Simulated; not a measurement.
Tb6+, configuration [Kr] 4d10 4f8 5s2 5p3. All-electron calculation, Dirac Kohn-Sham, PBE, spin-unpolarised, spherical densities, point nucleus; open shells are shared between the two j in proportion to 2j + 1. Program: a radial shooting solver on a logarithmic mesh with Libxc functionals.

Radial electron density D(r) = 4 pi r^2 rho(r):

r (bohr)  D(r) (e/bohr)
0.003179          25.79
0.003642          30.85
0.004207          36.94
0.004819          43.34
0.005566          50.69
0.006428          58.43
0.007364          65.80
0.008505          73.26
0.009822          79.85
0.01125           84.77
0.013             88.10
0.01501           89.19
0.0172            88.16
0.01986           85.36
0.02293           81.84
0.02628           79.20
0.03035           78.73
0.03505           81.94
0.04015           88.61
0.04637           98.36
0.05355           108.1
0.06135           114.2
0.07085           114.4
0.08118           108.4
0.09375           98.20
0.1083            89.39
0.124             86.97
0.1433            91.75
0.1654            99.47
0.1895            102.0
0.2189            93.93
0.2528            75.89
0.2896            57.37
0.3345            45.38
0.3863            44.52
0.4426            49.35
0.5111            52.23
0.5903            47.95
0.6763            38.55
0.781             27.46
0.902             18.82
1.033             13.60
1.193             10.05
1.367             7.349
1.579             4.729
1.824             2.564
2.089             1.190
2.413            0.4210
2.787            0.1138
3.193           0.02485
3.687          0.003518
4.258         0.0003342

D(r) has 4 maxima, at r = 0.0149, 0.0665, 0.185, 0.507 bohr, and minima at 0.0289, 0.121, 0.362 bohr, inside which lie 2.02, 11.16, 29.41 electrons.

Cost: the run behind this needed 0.18 s (wall time) on one thread (processor not recorded).
